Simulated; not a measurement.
Consider the cleavage of the P–Si bond: `[AlH2][SiH2]P` + `C[SiH2]O` → `C[SiH2]OP` + `[AlH2][SiH3]`.

Computed with an electronic-structure code on PBE0-D4/def2-TZVP structures; ΔE is electronic, products minus reactants. CCSD(T)/CBS is the MP2 limit (def2-TZVPP, def2-QZVPP) plus CCSD(T) − MP2 in def2-TZVPP, frozen cores. This one scheme is used for every species. Functionals use def2-TZVPP. One conformer a species, not always the lowest.

CCSD(T)/CBS gives +8.1 kcal/mol.

(1) Another level gave +6.8 kcal/mol. Which?
A. CCSD(T)/def2-TZVPP
B. r2SCAN/def2-TZVPP
C. ωB97M-V/def2-TZVPP
D. PBE0-D4/def2-TZVPP

Largest T1 diagnostic among the species: 0.014.

Answers

(1) C. ωB97M-V 6.8, r2SCAN 9.2, CCSD(T)/def2-TZVPP 7.7, PBE0-D4 10.2 kcal/mol.

In def2-TZVPP, CCSD(T) changes the Hartree–Fock value by +5.2 kcal/mol (the triples alone add +0.8 kcal/mol) and MP2 changes it by +5.9 kcal/mol.

CCSD(T)/CBS has its own doubt, a few kJ/mol and more with outer-core shells, so smaller differences from it don't rank the levels.

Wall-clock times of runs on species here: PBE0-D4/def2-TZVP vibrational analysis (3 runs), 44 s to 2.1 min each. They ran on 2 threads of Intel Xeon Platinum 8581C (where recorded). Some shared hosts; development build.
